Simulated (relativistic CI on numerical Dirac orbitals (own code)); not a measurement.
Electric-dipole transitions in Og14+

Calculated at this level of theory: Dirac-Coulomb-Breit CI, separate exchange-only KLI orbitals for each configuration, QED by a radiative potential, unscaled Slater integrals (own radial code, finite nucleus).

Configurations in the expansion (outside the closed core [Xe] 4f14 5d10): 5f14 6s2 6p6 6d4, 5f14 6s2 6p6 6d3 7s, 5f14 6s2 6p6 6d3 6f, 5f14 6s2 6p5 6d5, 5f14 6s2 6p6 6d3 7p, 5f14 6s2 6p6 6d2 7s 7p, 5f14 6s2 6p6 6d3 5g, 5f14 6s2 6p6 6d2 6f 7s, 5f14 6s2 6p6 6d3 6g, 5f14 6s2 6p5 6d4 6f, 5f14 6s2 6p6 6d3 7d, 5f14 6s2 6p6 6d2 5g 7p, 5f14 6s2 6p6 6d2 5g 6f, 5f14 6s2 6p6 6d3 8s, 5f14 6s 6p6 6d5, 5f14 6s2 6p5 6d4 7s, 5f14 6s2 6p6 6d3 8p, 5f13 6s2 6p6 6d5, 5f14 6s2 6p6 6d3 7f, 5f14 6s2 6p6 6d2 6g 7p, 5f14 6s2 6p6 6d3 9s, 5f14 6s2 6p5 6d4 8s, 5f14 6s2 6p6 6d2 7s2, 5f14 6s2 6p6 6d 6f 7s2, 5f14 6s2 6p6 6d 7s2 7p, 5f14 6s2 6p6 6d 5g 7s2, 5f14 6s2 6p6 6d 6g 7s2, 5f14 6s2 6p6 6d2 5g 7s, 5f14 6s2 6p6 6d 5g 6f 7s, 5f14 6s2 6p6 6d 5g 7s 7p, 5f14 6s2 6p6 6d 5g2 7s, 5f14 6s2 6p6 6d 5g 6g 7s, 5f14 6s2 6p6 6d2 7p2, 5f14 6s2 6p6 6d 7s 7p2, 5f14 6s2 6p6 6d 6f 7p2, 5f14 6s2 6p6 6d 7p3, 5f14 6s2 6p6 6d 5g 7p2, 5f14 6s2 6p6 6d 6g 7p2, 5f14 6s2 6p6 6d2 6g 7s, 5f14 6s2 6p6 6d 6f 6g 7s, 5f14 6s2 6p6 6d 6g 7s 7p, 5f14 6s2 6p6 6d 6g2 7s, 5f14 6p6 6d6, 5f14 6p5 6d7. Double excitations out of closed p, d and f shells are left out; levels of such configurations are missing from the list, as are those of other unlisted configurations, and high levels can miss mixing partners. These lack a partner that the ground configuration has and come out too high: 5f14 6s2 6p5 6d4 6f, 5f14 6s2 6p5 6d4 7s, 5f13 6s2 6p6 6d5, 5f14 6s2 6p5 6d4 8s.

| λ vac (nm) | Lower | Upper | A (s⁻¹) | gf | Branching (%) |
| --- | --- | --- | --- | --- | --- |
| 13.235 | 5f14 6s2 6p6 6d4 3P_0 [1] | 5f14 6s2 6p6 6d3 6f 5F°_1 [274] | 1.48e+11 | 1.17e+00 | 88.7 |
| 13.337 | 5f14 6s2 6p6 6d4 3P_0 [1] | 5f14 6s2 6p6 6d3 6f 3D°_1 [257] | 3.48e+11 | 2.79e+00 | 95.3 |
| 13.379 | 5f14 6s2 6p6 6d4 3P_0 [1] | 5f14 6s2 6p6 6d3 6f 3P°_1 [250] | 2.28e+11 | 1.83e+00 | 83.5 |
| 13.395 | 5f14 6s2 6p6 6d4 3P_0 [1] | 5f14 6s2 6p6 6d3 7p 3D°_1 [248] | 7.82e+10 | 6.31e-01 | 66.4 |
| 14.209 | 5f14 6s2 6p6 6d4 5D_1 [2] | 5f14 6s2 6p6 6d3 6f 5F°_2 [293] | 7.14e+10 | 1.08e+00 | 51.9 |
| 14.279 | 5f14 6s2 6p6 6d4 5D_1 [2] | 5f14 6s2 6p5 6d5 3D°_2 [282] | 1.34e+11 | 2.04e+00 | 69.7 |
| 14.327 | 5f14 6s2 6p6 6d4 5D_1 [2] | 5f14 6s2 6p5 6d5 3P°_2 [275] | 7.81e+10 | 1.20e+00 | 47.4 |
| 14.419 | 5f14 6s2 6p6 6d4 3F_4 [3] | 5f14 6s2 6p5 6d5 3D°_3 [313] | 1.89e+11 | 4.12e+00 | 48.7 |
| 14.450 | 5f14 6s2 6p6 6d4 5D_2 [4] | 5f14 6s2 6p5 6d5 3D°_3 [313] | 1.00e+11 | 2.20e+00 | 25.9 |
| 14.550 | 5f14 6s2 6p6 6d4 3F_3 [5] | 5f14 6s2 6p5 6d5 3D°_3 [313] | 9.36e+10 | 2.08e+00 | 24.2 |
| 14.959 | 5f14 6s2 6p6 6d4 5D_2 [7] | 5f14 6s2 6p5 6d5 3D°_3 [398] | 9.52e+10 | 2.24e+00 | 42.9 |
| 16.672 | 5f14 6s2 6p6 6d4 3H_5 [10] | 5f14 6s2 6p6 6d3 7p 3G°_4 [232] | 4.82e+10 | 1.81e+00 | 46.5 |
| 16.722 | 5f14 6s2 6p6 6d4 1I_6 [11] | 5f14 6s2 6p6 6d3 7p 3G°_5 [237] | 5.75e+10 | 2.65e+00 | 55.8 |
| 16.844 | 5f14 6s2 6p6 6d4 1I_6 [11] | 5f14 6s2 6p5 6d5 3I°_7 [227] | 2.03e+10 | 1.29e+00 | 99.9 |
| 16.892 | 5f14 6s2 6p6 6d4 3F_4 [3] | 5f14 6s2 6p6 6d3 7p 3G°_3 [129] | 5.86e+10 | 1.75e+00 | 55.5 |
| 16.956 | 5f14 6s2 6p6 6d4 3F_3 [5] | 5f14 6s2 6p6 6d3 7p 3D°_2 [131] | 5.27e+10 | 1.14e+00 | 48.8 |
| 17.202 | 5f14 6s2 6p6 6d4 3F_4 [3] | 5f14 6s2 6p6 6d3 6f 3H°_5 [118] | 1.91e+10 | 9.32e-01 | 96.7 |
| 21.259 | 5f14 6s2 6p6 6d4 3F_3 [5] | 5f14 6s2 6p6 6d3 7p 3D°_3 [86] | 1.75e+10 | 8.28e-01 | 45.4 |
| 21.710 | 5f14 6s2 6p6 6d4 5D_1 [2] | 5f14 6s2 6p6 6d3 7p 3D°_2 [77] | 1.78e+10 | 6.27e-01 | 42.3 |
| 21.804 | 5f14 6s2 6p6 6d4 1I_6 [11] | 5f14 6s2 6p6 6d3 7p 3G°_5 [99] | 2.59e+10 | 2.03e+00 | 44.1 |
| 21.856 | 5f14 6s2 6p6 6d4 3H_4 [8] | 5f14 6s2 6p6 6d3 7p 5D°_4 [93] | 2.59e+10 | 1.67e+00 | 53.4 |
| 21.999 | 5f14 6s2 6p6 6d4 1I_6 [11] | 5f14 6s2 6p6 6d3 7p 3I°_6 [97] | 2.12e+10 | 1.99e+00 | 70.8 |
| 22.048 | 5f14 6s2 6p6 6d4 3F_4 [3] | 5f14 6s2 6p6 6d3 7p 3F°_4 [82] | 3.87e+10 | 2.54e+00 | 75.6 |
| 22.142 | 5f14 6s2 6p6 6d4 3P_0 [1] | 5f14 6s2 6p6 6d3 7p 3D°_1 [59] | 3.38e+10 | 7.46e-01 | 88.3 |
| 22.216 | 5f14 6s2 6p6 6d4 3H_6 [24] | 5f14 6s2 6p6 6d3 7p 3G°_5 [127] | 2.82e+10 | 2.29e+00 | 56.8 |
| 22.220 | 5f14 6s2 6p6 6d4 5D_2 [7] | 5f14 6s2 6p6 6d3 7p 5F°_3 [87] | 1.98e+10 | 1.03e+00 | 51.7 |
| 22.223 | 5f14 6s2 6p6 6d4 3F_4 [3] | 5f14 6s2 6p6 6d3 7p 3F°_3 [79] | 1.76e+10 | 9.12e-01 | 38.0 |
| 22.296 | 5f14 6s2 6p6 6d4 5D_2 [4] | 5f14 6s2 6p6 6d3 7p 3F°_3 [79] | 1.87e+10 | 9.75e-01 | 40.3 |
| 26.554 | 5f14 6s2 6p6 6d3 7s 3G_4 [40] | 5f14 6s2 6p6 6d3 7p 5G°_5 [229] | 3.12e+10 | 3.63e+00 | 48.2 |
| 26.693 | 5f14 6s2 6p6 6d3 7s 3G_5 [41] | 5f14 6s2 6p6 6d3 7p 3H°_6 [234] | 2.35e+10 | 3.27e+00 | 64.2 |

Terms are leading LS components. Brackets give the number of a level in order of energy, since labels repeat. The list gives strong lines, with weight on those to low levels, without lines whose two gauges differ by over a factor of 2.5, among the lowest 400 of 11588 levels, so that lines to higher ones, which can be the strongest, are missing. Levels whose partners in the same complex of configurations lie outside the list can be far off, and so can their lines. Rates are taken at the computed energies, electric ones in the length gauge.

At this charge energies of transitions that change n are usually good to better than 1 %, and those within a shell (Δn = 0) to a few per cent. Terms inside the open d or f shell come out 10 to 20 % too wide with unscaled integrals. Levels and lines within the n = 5 or 6 shells can be off by up to 10 % or somewhat more, and those that change n by about 2 %, since core polarisation is missing.

LS names give the leading component of a level, which can be under half, so a name can repeat, a term be missing and a line seem to break the LS rules.

Timing: the calculation behind this needed 21 s (wall time) on one thread of Intel Xeon Platinum 8375C (Ice Lake). The host was shared, so the time is rough.
